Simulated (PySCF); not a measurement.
C2H8Sn (SMILES C[CH2][SnH3]), singlet, geometry from GFN2-xTB (such geometries of metal compounds can be far from the true shape) (all electrons, no relativity), with bond 4-1 at 1.4 times its length.

Here is a job for PySCF.
```python
from pyscf import gto, scf, mcscf
import numpy

mol = gto.Mole()
mol.atom = '''
    Sn    0.610331    0.106927    0.016697
    C    -1.327381   -0.833074   -0.237857
    C    -2.489005    0.078342    0.104586
    H     2.367739   -1.303390   -0.574365
    H     0.766601    1.480857   -0.906947
    H     0.879807    0.574928    1.589485
    H    -1.356044   -1.723182    0.388385
    H    -1.408633   -1.166447   -1.271071
    H    -2.494578    0.961941   -0.529019
    H    -2.440843    0.403661    1.140954
    H    -3.430169   -0.449292   -0.041494
'''
mol.basis = 'sto-3g'
mol.charge = 0
mol.spin = 0
mol.verbose = 4
mol.build()

mf = scf.RHF(mol)
mf.kernel()
mc = mcscf.CASSCF(mf, 5, 6)
mc.kernel()
occ = numpy.linalg.eigvalsh(mc.fcisolver.make_rdm1(mc.ci, mc.ncas, mc.nelecas))[::-1]
ss = mc.fcisolver.spin_square(mc.ci, mc.ncas, mc.nelecas)[0]
print('natural occupations', occ.round(4), ' <S^2>', round(ss, 4))
```

Question: What SCF-reference Mulliken (on the basis functions themselves) charges in atom order does CASSCF(6,5)/STO-3G (PySCF) give?

Answer: Sn1 0.78, C2 -0.28, C3 -0.18, H4 -0.19, H5 -0.19, H6 -0.19, H7 0.04, H8 0.04, H9 0.05, H10 0.05, H11 0.06

Question: Predict the SCF-reference HOMO-LUMO gap from CASSCF(6,5)/STO-3G.

Answer: 14.74 eV

Question: Predict the nuclear repulsion energy from CASSCF(6,5)/STO-3G.

Answer: 254.3606 Eh

Question: What is the computed SCF-reference dipole moment (CASSCF(6,5)/STO-3G)?

Answer: 0.69 D

Question: What SCF-reference HOMO energy does CASSCF(6,5)/STO-3G give?

Answer: -7.59 eV

Question: What natural occupations of the active orbitals does CASSCF(6,5)/STO-3G give?

Answer: 2.00, 1.97, 1.87, 0.13, 0.03
